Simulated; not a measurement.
Tm, 69 electrons, occupied as [Xe] 4f13 6s2. Method: scalar-relativistic Kohn-Sham, r2SCAN, spin-polarised, spherical densities, finite nucleus; open shells are filled with parallel spins first (spin-orbit coupling, left out, can overturn this in heavy ions); meta-GGA in the generalised Kohn-Sham scheme; Fermi nuclear charge, rms radius 5.2256 fm; computed with a radial shooting solver on a logarithmic mesh with Libxc functionals.

X-ray form factor f0, the Fourier transform of the density (f0(0) = 69):

sin(theta)/lambda (1/angstrom),f0 (electrons)
0.05,67.741
0.1,64.881
0.15,61.591
0.2,58.185
0.25,54.708
0.3,51.268
0.4,44.941
0.5,39.602
0.6,35.135
0.8,28.089
1,23.006
1.25,18.854
1.5,16.282
2,12.798

Timing: the run behind this took 0.73 s of wall time on one thread (processor not recorded).
